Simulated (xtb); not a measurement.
Species: SbBr$_{2}$, charge 0, multiplicity 2. It need not be the lowest isomer of its formula. SMILES: [Br][Sb][Br]

Atoms: Sb1, Br2, Br3. Bonds: Sb1-Br2, Sb1-Br3.

Optimised bond lengths (Å) and angles (degrees) at several levels: GFN-FF with xtb; GFN1-xTB with xtb; GFN2-xTB with xtb.

```
coordinate   GFN-FF  GFN1-xTB  GFN2-xTB
-----------  ------  --------  --------
Sb1-Br2       2.458     2.505     2.561
Br2-Sb1-Br3   121.7      99.3      95.8
```
